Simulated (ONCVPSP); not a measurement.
## Fr (Z = 87) ONCV: all-electron and pseudo phase curves

```json
{"Element": "francium", "Generator": "ONCVPSP 4.0.1", "Type": "optimised norm-conserving Vanderbilt (ONCV)", "Functional": "PBE", "Relativity": "scalar-relativistic", "Frozen core": "[Xe] 4f14 5d10", "Valence charge": "9", "Reference configuration": "6s2 6p6 7s0.75 7p0.25", "Partial waves": "6s+7s: rc 3.10 bohr, ncon 3, nbas 6, qcut 3.8 1/bohr, 3 projectors, debl 0.3 Ha; 6p+7p: rc 3.90 bohr, ncon 4, nbas 8, qcut 4 1/bohr, 3 projectors, debl 0.4 Ha; d scattering state at 0.26 Ha: rc 3.10 bohr, ncon 4, nbas 8, qcut 3.5 1/bohr, local", "Local potential": "the d channel", "Core correction": "Teter function, fcfact 2, rcfact 1.5"}
```

In the d channel the program set the typed energies aside and used 0.050 Ha.

The phase is arctan(r·R′/R) of the radial function R(r), unwrapped; energies in Ha, scanned from -3 to 5 Ha. A pole is an energy at which the radial function vanishes at the test radius. The pseudo phase is shifted by a multiple of π to meet the all-electron one at the reference energy, and phase errors are pseudo minus all-electron; the curves can meet again beyond the range given. Levels narrower than the energy grid can be missing from the lists of poles. n/a: not evaluated, since a narrow level or a reset projector energy made the automatic matching unsafe.

```csv
channel,radius (bohr),reference energy (Ha),"poles, all-electron","poles, pseudo",unbroken range about the reference energy with phases within 0.05 rad,phase error 1 Ha above the reference energy (rad)
s,3.15,-0.09,"-0.99, 1.63","-0.99, 1.62, 4.48",below 2.8,-0.000
p,3.95,-0.03,"-0.41, 1.14, 3.53","-0.41, 1.14, 3.38",below 2.0,-0.000
d,3.15,0.05,"0.77, 3.70","0.74, 3.18",n/a,n/a
```

Phases in the d channel:

```csv
E (Ha),all-electron,pseudo
-2.98,1.417,-1.724
-2.54,1.401,-1.740
-2.10,-1.741,-1.761
-1.66,-1.790,-1.792
-1.22,-1.842,-1.844
-0.78,-1.950,-1.952
-0.34,-2.333,-2.337
0.10,-4.109,-4.110
0.54,-4.617,-4.623
0.98,-4.782,-4.802
1.42,-4.968,-5.085
1.86,-5.930,-7.120
2.30,-7.510,-7.673
2.74,-7.717,-7.789
3.18,-7.796,-7.854
3.62,-7.846,-7.914
4.06,-7.889,-8.008
4.50,-7.942,-8.395
4.94,-8.038,-10.586
```

Time and hardware: the ONCVPSP run behind this took 9.2 s of wall time on one thread (processor not recorded).
